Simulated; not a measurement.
Reactions of `C[CH2][Cd][Cl]`.

Program: an electronic-structure code. Geometries: PBE0-D4/def2-TZVP. ΔE: electronic, gas phase. CCSD(T)/CBS adds triple-zeta CCSD(T) − MP2 to the extrapolated MP2 energy (def2 sets, frozen cores). This one scheme is used for every species. Functionals use def2-TZVPP. Triplets are unrestricted, without spin–orbit coupling. Elements past krypton have def2 core potentials. For Br, Cd, Ge outer-core shells are correlated without core-valence functions, which leaves a few kJ/mol of doubt a bond. Scalar relativity is left out up to krypton. Each species was taken in one conformer, which may not be the lowest.

```
                                                             reaction  r2SCAN-D4 (eV)  ωB97M-V (eV)  PBE0-D4 (eV)  HF/CBS(def2) (eV)
                       `C[CH2][Cd][Cl]` + H–F → `C[CH2][Cd][F]` + HCl            0.76          0.81          0.86               0.92
                      `C[CH2][Cd][Cl]` + NH₃ → `[NH2][Cd][Cl]` + `CC`           -0.10         -0.10         -0.07              -0.25
        `C[CH2][Cd][Cl]` + `CS[SiH2]O` → `C[S][Cd][Cl]` + `CC[SiH2]O`           -0.21         -0.26         -0.24              -0.49
                       `C[CH2][Cd][Cl]` + HBr → `[Cl][Cd][Br]` + `CC`           -1.65         -1.70         -1.67              -2.19
               `C[CH2][Cd][Cl]` → `[CH3][Cd][Cl]` + `[CH2]` (triplet)            4.10          4.34          4.31               2.79
                       `C[CH2][Cd][Cl]` + H₂O → `[OH][Cd][Cl]` + `CC`           -0.25         -0.23         -0.17              -0.47
`C[CH2][Cd][Cl]` + `[SiH3]OC1=CS1` → `[SiH3][O][Cd][Cl]` + `CCC1=CS1`           -0.91         -0.99         -0.89              -1.33
   `C[CH2][Cd][Cl]` + `O[BH][GeH3]` → `[OH][Cd][Cl]` + `CC[BH][GeH3]`            1.23          1.23          1.25               1.12
```

Task: Give the CCSD(T)/CBS values in the same order. (An estimate is asked.)

Result: the program gave: 0.86, -0.10, -0.26, -1.69, 4.34, -0.21, -1.07, 1.18 eV.

Largest T1 diagnostic: 0.015, for `[OH][Cd][Cl]`.

Wall-clock times of runs on species here (2 to 13 atoms): PBE0-D4/def2-TZVPP single point (21 runs), 0.15 to 6.5 s each; B97M-V/def2-TZVPP single point (18 runs), 0.45 to 14 s each; PBE0-D4/def2-TZVP relaxation (21 runs), 0.65 to 82 s each; PBE0-D4/def2-TZVP vibrational analysis (18 runs), 0.8 s to 3.4 min each. They ran on 2 to 4 threads of various AMD EPYC, Arm Neoverse and Intel Xeon processors (where recorded). Some hosts were shared with other jobs. The program was a development build.
